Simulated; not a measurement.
Polarisabilities and homonuclear dispersion coefficients (atomic units). Code: a radial shooting solver on a logarithmic mesh with Libxc functionals. Model: scalar-relativistic Kohn-Sham, PBE, spin-polarised, spherical densities, finite nucleus; open shells are filled with parallel spins first (spin-orbit coupling, left out, can overturn this in heavy ions); Fermi nuclear charge, rms radius of each element as measured or else 0.836 A^(1/3) + 0.57 fm. Response by self-consistent Sternheimer equations with the Hartree and adiabatic LDA kernel, the relativistic mass of each level held fixed and spin-orbit coupling left out. For heavy and open-shell atoms this level of theory can miss by tens of per cent. "Uncoupled" leaves out the induced potential. Quadrupole and octupole values are given only where no p, d or f shell is open.

Rn+: configuration [Hg] 6p5; alpha1 (bohr^3) 22.65; alpha1, uncoupled 37.56; C6 231.8
Pb: configuration [Hg] 6p2; alpha1 (bohr^3) 70.32; alpha1, uncoupled 98.33; C6 810.1; recommended alpha1 47 +/- 3
Ta+: configuration [Xe] 4f14 5d3 6s1; alpha1 (bohr^3) 39.75; alpha1, uncoupled 65.08; C6 340.0
Pm3+: configuration [Xe] 4f4; alpha1 (bohr^3) 6.688; alpha1, uncoupled 12.32; C6 39.04
No: configuration [Rn] 5f14 7s2; alpha1 (bohr^3) 109.2; alpha1, uncoupled 187.0; alpha2 (bohr^5) 2150; alpha3 (bohr^7) 47690; C6 1471; C8 142900; recommended alpha1 110 +/- 6
Au+: configuration [Xe] 4f14 5d10; alpha1 (bohr^3) 14.37; alpha1, uncoupled 24.77; alpha2 (bohr^5) 140.9; alpha3 (bohr^7) 789.5; C6 107.2; C8 2760
Cf+: configuration [Rn] 5f10 7s1; alpha1 (bohr^3) 52.20; alpha1, uncoupled 87.51; C6 468.1
K+: configuration [Ar]; alpha1 (bohr^3) 5.721; alpha1, uncoupled 8.830; alpha2 (bohr^5) 18.15; alpha3 (bohr^7) 123.6; C6 24.51; C8 429.5
Ne: configuration [Ne]; alpha1 (bohr^3) 3.110; alpha1, uncoupled 3.542; alpha2 (bohr^5) 10.00; alpha3 (bohr^7) 69.13; C6 7.502; C8 117.7; recommended alpha1 2.6611 +/- 3e-05
Li: configuration [He] 2s1; alpha1 (bohr^3) 137.7; alpha1, uncoupled 158.4; alpha2 (bohr^5) 1652; alpha3 (bohr^7) 45600; C6 1076; C8 83740; recommended alpha1 164.113 +/- 0.0005

Recommended values: Schwerdtfeger and Nagle, table of static dipole polarisabilities (2023 update), measured or computed.

Timing: 10 timed runs behind this took 0.13 to 2.3 s of wall time each (median 1.5 s), on one thread (processor not recorded).
